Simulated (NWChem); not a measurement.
|  | SMILES | formula | geometry optimised at |
|---|---|---|---|
| A | ClC(Cl)=CCl | C2HCl3 | PBE0/def2-SVP |
| B | N#P | PN | PBE0/def2-SVP |
| C | n1cncnc1 | C3H3N3 | PBE0/def2-SVP |
| D | FC(C)F | C2H4F2 | PBE0/def2-SVP |

**Question.** Rank by dipole moment, lowest first, as NWChem gives it at B3LYP/def2-SVPD.

**Answer.** C (0.00 D), A (0.86 D), D (2.25 D), B (2.86 D)
